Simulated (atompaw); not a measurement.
# An all-electron radial function and its pseudo partner (Np (Z = 93))

Columns: radius, all-electron u(r) and pseudo u(r) of the 5f shell (level -14.09 eV) of neptunium in the configuration [Xe] 4f14 5d10 5f4 6s2 6p6 6d1 7s0.5 7p0; LDA (PW92), scalar-relativistic, PAW (atompaw) scheme, atompaw 4.2.0.5.

```csv
r (bohr),all-electron,pseudo
0.115,-0.2175,0.0000
0.231,-0.4480,0.0003
0.346,-0.2540,0.0014
0.462,0.1104,0.0042
0.577,0.4431,0.0097
0.692,0.6811,0.0192
0.808,0.8240,0.0336
0.923,0.8902,0.0533
1.038,0.9040,0.0788
1.154,0.8840,0.1100
1.269,0.8440,0.1455
1.385,0.7927,0.1842
1.500,0.7368,0.2237
1.615,0.6798,0.2619
1.731,0.6235,0.2966
1.846,0.5703,0.3251
1.962,0.5199,0.3457
2.077,0.4735,0.3569
2.192,0.4307,0.3586
2.308,0.3912,0.3510
2.423,0.3554,0.3358
2.538,0.3228,0.3149
2.654,0.2929,0.2906
2.769,0.2659,0.2655
2.885,0.2412,0.2412
3.000,0.2190,0.2190
```

**Question.** How many radial nodes do the two functions have?

**Answer.** The all-electron 5f function has n − l − 1 = 1; the pseudo-wave has 0, since the states of the same l below it are removed with the core.

**Question.** Where does each function peak?

**Answer.** Outermost all-electron maximum near 1.04 bohr, pseudo maximum near 2.19 bohr (to the table’s step).

**Question.** Is the pseudo-wave norm-conserving?

**Answer.** No, it belongs to a PAW set: the norm inside the radius is not constrained, and the difference is carried by the augmentation charge.

Run time: the atompaw run behind this took 25 s of wall time on one thread (processor not recorded).
